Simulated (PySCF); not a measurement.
# How methods differ on the ionisation energy of Md⁸⁷⁺

Md⁸⁷⁺ [Ne] 3s2 3p2 (3P) → Md⁸⁸⁺ [Ne] 3s2 3p1 (2P), as a difference of total energies. All numbers are calculated (PySCF 2.14, scalar relativity by spin-free X2C-1e, in an even-tempered Gaussian basis (16 s from 34 bohr⁻², ratio 2.5; 13 p from 44 bohr⁻², ratio 2.5; 4 d from 160 bohr⁻², ratio 2.7; 4 f from 250 bohr⁻², ratio 2.7)). Correlated levels: outer shells: 1s2 frozen; virtual orbitals above 40 to 60 times the deepest correlated orbital energy dropped. The calculations carry no spin-orbit coupling.

```tsv
method	ionisation energy (eV)
UHF	13378.4
MP2 (outer shells)	13379.4
SCS-MP2 (outer shells)	13379.2
CCSD (outer shells)	13379.4
CCSD(T) (outer shells)	13379.4
```

Spin-orbit coupling is strong in these open shells (close to jj coupling). The scalar numbers leave it out and a first-order estimate fails, so it can dominate the gap to the real levels.

Breit and QED terms and the two-electron picture change are absent.

For comparison: 14560 ± 250 eV (theoretical estimate listed by NIST; NIST Atomic Spectra Database, ionization energies).
